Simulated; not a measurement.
`CO[SiH](F)Cl` + H₂S → `CO[SiH](S)Cl` + H–F  (ligand exchange at the Si–F bond)

Computed with an electronic-structure code on PBE0-D4/def2-TZVP structures; ΔE is electronic, products minus reactants. CCSD(T)/CBS adds triple-zeta CCSD(T) − MP2 to the extrapolated MP2 energy (def2 sets, frozen cores). This one scheme is used for every species. Functionals use def2-TZVPP. Each species was taken in one conformer, which may not be the lowest.

```csv
species,ωB97X-V energy (Eh)
`CO[SiH](F)Cl`,-965.36913
H₂S,-399.34253
`CO[SiH](S)Cl`,-1264.22022
H–F,-100.45411
```

(1) Work out ΔE.

Largest T1 diagnostic among the species: 0.011.

Answers

(1) ΔE = (-1264.22022) + (-100.45411) − (-965.36913) − (-399.34253) = 0.03733 Eh = +98.0 kJ/mol. CCSD(T)/CBS gives +92.7 kJ/mol.

From BLYP to BHLYP (50 % exact exchange), in def2-TZVPP and without D4, ΔE moves by +5.2 kJ/mol. At CCSD(T), def2-SVP lies +6.4 kJ/mol from the extrapolated value and def2-TZVPP +4.0 kJ/mol. In def2-TZVPP, CCSD(T) changes the Hartree–Fock value by −24.5 kJ/mol (the triples alone add −4.6 kJ/mol) and MP2 changes it by −30.6 kJ/mol.

Wall times of runs on species here: PBE0-D4/def2-TZVP vibrational analysis (4 runs), 1.2 s to 2.1 min each. They ran on 2 to 4 threads of AMD EPYC 7R13 or Intel Xeon 6975P-C (where recorded), plus one NVIDIA H100 GPU for one of the runs. Some shared hosts and GPUs; development build.
